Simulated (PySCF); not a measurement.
At²⁺ (astatine, charge +2) across methods

[Xe] 4f14 5d10 6s2 6p3, high-spin 4S determinant. All numbers are calculated (PySCF 2.14, a scalar-relativistic core potential, in aug-cc-pVTZ-PP with ECP60MDF (6s5p4d2f, 55 functions)).

```json
{"method": "UHF", "E (hartree)": "-260.41872", "mean ε 6s α (eV)": "-45.962", "mean ε 6s β (eV)": "-38.685", "mean ε 6p α (eV)": "-28.644", "Σ⟨r²⟩ (bohr²)": "48.14", "⟨S²⟩": "3.754"}
{"method": "PBE0", "E (hartree)": "-261.4611", "mean ε 6s α (eV)": "-40.246", "mean ε 6s β (eV)": "-36.921", "mean ε 6p α (eV)": "-25.418", "Σ⟨r²⟩ (bohr²)": "47.75", "⟨S²⟩": "3.751"}
{"method": "B3LYP", "E (hartree)": "-261.5314", "mean ε 6s α (eV)": "-39.635", "mean ε 6s β (eV)": "-36.947", "mean ε 6p α (eV)": "-25.001", "Σ⟨r²⟩ (bohr²)": "47.84", "⟨S²⟩": "3.751"}
{"method": "LDA", "E (hartree)": "-261.1127", "mean ε 6s α (eV)": "-38.183", "mean ε 6s β (eV)": "-36.407", "mean ε 6p α (eV)": "-24.169", "Σ⟨r²⟩ (bohr²)": "47.84", "⟨S²⟩": "3.751"}
{"method": "BP86", "E (hartree)": "-261.6038", "mean ε 6s α (eV)": "-38.043", "mean ε 6s β (eV)": "-36.062", "mean ε 6p α (eV)": "-24.143", "Σ⟨r²⟩ (bohr²)": "47.72", "⟨S²⟩": "3.751"}
{"method": "r2SCAN", "E (hartree)": "-261.5724", "mean ε 6s α (eV)": "-38.831", "mean ε 6s β (eV)": "-35.783", "mean ε 6p α (eV)": "-24.569", "Σ⟨r²⟩ (bohr²)": "47.67", "⟨S²⟩": "3.753"}
{"method": "PBE", "E (hartree)": "-261.4720", "mean ε 6s α (eV)": "-37.963", "mean ε 6s β (eV)": "-35.849", "mean ε 6p α (eV)": "-24.067", "Σ⟨r²⟩ (bohr²)": "47.79", "⟨S²⟩": "3.751"}
{"method": "wB97X", "E (hartree)": "-261.4877", "mean ε 6s α (eV)": "-42.901", "mean ε 6s β (eV)": "-39.782", "mean ε 6p α (eV)": "-27.482", "Σ⟨r²⟩ (bohr²)": "47.65", "⟨S²⟩": "3.751"}
```

(1) Estimate the same row for LC-wPBE.

Energies and moments cover only the electrons outside the core potential. Spin-orbit coupling, which splits the p, d and f shells strongly at this Z, is absent. Spin-orbit coupling is strong in this species (close to jj coupling), so the high-spin LS determinant is a model state, not a physical level.

Results:

(1) E (hartree) = -261.4989; mean ε 6s α (eV) = -43.756; mean ε 6s β (eV) = -39.799; mean ε 6p α (eV) = -28.205; Σ⟨r²⟩ (bohr²) = 47.63; ⟨S²⟩ = 3.753.
